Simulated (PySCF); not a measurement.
# Frontier levels across methods

Species: C2H3BN2.
Cartesian coordinates in Å at the PBE0-D3(BJ)/def2-SVP level; atoms count from 1:
```
atom  x, y, z in Å
C1     1.9178    0.1938   -0.4107
N2     0.8568   -0.1061   -0.1005
B3    -0.5687   -0.5229    0.3214
C4    -1.5293    0.6656   -0.0516
N5    -2.2368    1.5424   -0.3269
H6     2.9192    0.4766   -0.7035
H7    -0.5012   -0.7255    1.5213
H8    -0.8022   -1.5420   -0.3048
```

Basis pcSseg-2 throughout (PySCF), one geometry. Isolated species at its PBE0-D3(BJ)/def2-SVP geometry, gas phase.

Q: How do the orbital energies, the gap and the dipole change with the method?

A: 
```json
{"method": "BLYP", "kind": "GGA", "HOMO (eV)": "-6.89", "LUMO (eV)": "-2.93", "gap (eV)": "3.97", "μ (D)": "8.10", "SCF cycles": "16"}
{"method": "B97-D", "kind": "GGA", "HOMO (eV)": "-6.98", "LUMO (eV)": "-2.95", "gap (eV)": "4.03", "μ (D)": "8.12", "SCF cycles": "16"}
{"method": "OPBE", "kind": "GGA", "HOMO (eV)": "-6.99", "LUMO (eV)": "-2.92", "gap (eV)": "4.07", "μ (D)": "7.99", "SCF cycles": "16"}
{"method": "KT2", "kind": "GGA", "HOMO (eV)": "-7.01", "LUMO (eV)": "-2.95", "gap (eV)": "4.06", "μ (D)": "8.06", "SCF cycles": "16"}
{"method": "PBE", "kind": "GGA", "HOMO (eV)": "-7.03", "LUMO (eV)": "-3.01", "gap (eV)": "4.01", "μ (D)": "8.04", "SCF cycles": "16"}
{"method": "KT3", "kind": "GGA", "HOMO (eV)": "-7.04", "LUMO (eV)": "-2.99", "gap (eV)": "4.05", "μ (D)": "8.06", "SCF cycles": "16"}
{"method": "BP86", "kind": "GGA", "HOMO (eV)": "-7.12", "LUMO (eV)": "-3.09", "gap (eV)": "4.03", "μ (D)": "8.07", "SCF cycles": "16"}
{"method": "LDA", "kind": "LDA", "HOMO (eV)": "-7.19", "LUMO (eV)": "-3.22", "gap (eV)": "3.97", "μ (D)": "8.05", "SCF cycles": "16"}
{"method": "B97-2", "kind": "global hybrid", "HOMO (eV)": "-7.98", "LUMO (eV)": "-2.07", "gap (eV)": "5.92", "μ (D)": "8.43", "SCF cycles": "15"}
{"method": "B3LYP", "kind": "global hybrid", "HOMO (eV)": "-8.03", "LUMO (eV)": "-2.28", "gap (eV)": "5.75", "μ (D)": "8.45", "SCF cycles": "16"}
{"method": "PBE0", "kind": "global hybrid", "HOMO (eV)": "-8.24", "LUMO (eV)": "-2.00", "gap (eV)": "6.25", "μ (D)": "8.46", "SCF cycles": "14"}
{"method": "mPW1PW91", "kind": "global hybrid", "HOMO (eV)": "-8.27", "LUMO (eV)": "-2.03", "gap (eV)": "6.24", "μ (D)": "8.47", "SCF cycles": "15"}
{"method": "BHandHLYP", "kind": "global hybrid", "HOMO (eV)": "-9.38", "LUMO (eV)": "-0.92", "gap (eV)": "8.45", "μ (D)": "8.87", "SCF cycles": "13"}
{"method": "CAM-B3LYP", "kind": "range-separated hybrid", "HOMO (eV)": "-9.60", "LUMO (eV)": "-0.89", "gap (eV)": "8.71", "μ (D)": "8.69", "SCF cycles": "13"}
{"method": "wB97X-D", "kind": "range-separated hybrid", "HOMO (eV)": "-10.08", "LUMO (eV)": "-0.18", "gap (eV)": "9.91", "μ (D)": "8.66", "SCF cycles": "14"}
{"method": "LC-wPBE", "kind": "range-separated hybrid", "HOMO (eV)": "-10.97", "LUMO (eV)": "0.34", "gap (eV)": "11.31", "μ (D)": "8.80", "SCF cycles": "14"}
{"method": "HF", "kind": "Hartree–Fock", "HOMO (eV)": "-11.15", "LUMO (eV)": "1.51", "gap (eV)": "12.66", "μ (D)": "9.40", "SCF cycles": "12"}
```

The HOMO spans 4.26 eV, from BLYP down to HF, and the gap runs from 3.97 eV (BLYP) to 12.66 eV (HF). Over the methods BLYP (0 %), B97-D (0 %), OPBE (0 %), KT2 (0 %), PBE (0 %), KT3 (0 %), BP86 (0 %), LDA (0 %), B97-2 (21 %), B3LYP (20 %), PBE0 (25 %), mPW1PW91 (25 %), BHandHLYP (50 %), HF (100 %), a straight line through the gap against the share of exact exchange rises by 0.87 eV for each 10 % (correlation coefficient 1.000). The dipole ranges from 7.99 D (OPBE) to 9.40 D (HF). This basis has no diffuse functions.

Cost: 17 timed runs behind this (inputs of 8 atoms) took 8.4 to 27 s of wall time each (median 20 s), on one thread of Arm Neoverse V1. Of these: HF/pcSseg-2 NMR shielding, 8.4 s; mPW1PW91/pcSseg-2 NMR shielding, 15 s; wB97X-D/pcSseg-2 NMR shielding, 20 s; OPBE/pcSseg-2 NMR shielding, 23 s; B97-D/pcSseg-2 NMR shielding, 23 s; LC-wPBE/pcSseg-2 NMR shielding, 27 s. This isn't a like-for-like benchmark. The hosts were shared with other jobs.
